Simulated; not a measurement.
All-electron atom: Rn V in [Hg] 6p2 (the NIST ground configuration). All-electron calculation, Dirac Kohn-Sham, PBE, spin-unpolarised, spherical densities, point nucleus; open shells fill j = l - 1/2 first. Program: a radial shooting solver on a logarithmic mesh with Libxc functionals.

Radial electron density D(r) = 4 pi r^2 rho(r):

r (bohr)   D(r) (e/bohr)
0.0007957          11.84
0.001087           18.29
0.001485           27.74
0.002029           41.02
0.002772           58.62
0.003786           79.95
0.005173           102.4
0.007067           120.9
0.009655           129.0
0.01319            124.1
0.01816            114.4
0.02481            119.6
0.0339             145.6
0.04631            163.6
0.06327            145.5
0.08644            131.2
0.1181             153.5
0.1613             136.1
0.2204             92.63
0.3011             106.0
0.4113             87.65
0.562              42.65
0.7677             30.33
1.049              19.98
1.433              9.109
1.958              3.692
2.674             0.9281
3.653            0.08996
4.991           0.002181

D(r) has 4 maxima, at r = 0.00997, 0.0463, 0.129, 0.326 bohr, and minima at 0.0198, 0.0824, 0.231 bohr, inside which lie 2.04, 11.02, 30.04 electrons.

Time and hardware: the calculation behind this took 0.18 s (wall time) on one thread (processor not recorded).
